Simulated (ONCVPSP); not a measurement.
**Building the ONCV potential for U (PBE, scalar-relativistic).**

uranium (U), optimised norm-conserving Vanderbilt (ONCV), made with ONCVPSP 4.0.1 (PBE, scalar-relativistic). Core [Xe] 4f14 5d10, reference 5f3 6s2 6p6 6d1 7s2. Waves: 6s+7s: rc 2.65 bohr, ncon 3, nbas 8, qcut 6 1/bohr, 3 projectors, debl 2.5 Ha; 6p: rc 2.35 bohr, ncon 3, nbas 6, qcut 6.9 1/bohr, 1 projector; 6d: rc 3.00 bohr, ncon 4, nbas 9, qcut 3.4 1/bohr, 2 projectors, debl 2 Ha; 5f: rc 1.50 bohr, ncon 4, nbas 9, qcut 12.1 1/bohr, local. Local part: the f channel. Core correction: Teter function, fcfact 4.5, rcfact 1.3.

Question: Estimate the cutoffs (Ha) at which the residual kinetic energy of the hardest occupied pseudo-wave falls to 1 and 0.1 mHa per electron.

Answer: 50 Ha and 58 Ha.

Question: Does the potential have ghost states?

Answer: Ghosts flagged at negative energy: s at -201.9 eV, p at -126.6 eV; GHOST(+) flagged for d at 54.1 eV. A true bound ghost makes a file unfit for plane-wave use.

Question: Which valence shell sets the plane-wave cutoff?

Answer: 5f: 50 Ha for 1 mHa per electron, against 13 Ha for 6p.

Its largest configuration-test error is -12 meV (5f3 6s2 6p6 6d1 7s0). 1 of 4 tests not solved or not reliable.

Time and hardware: the ONCVPSP run behind this took 9.6 s of wall time on one thread (processor not recorded). Command: `oncvpsp.x < U.dat > U.out`.
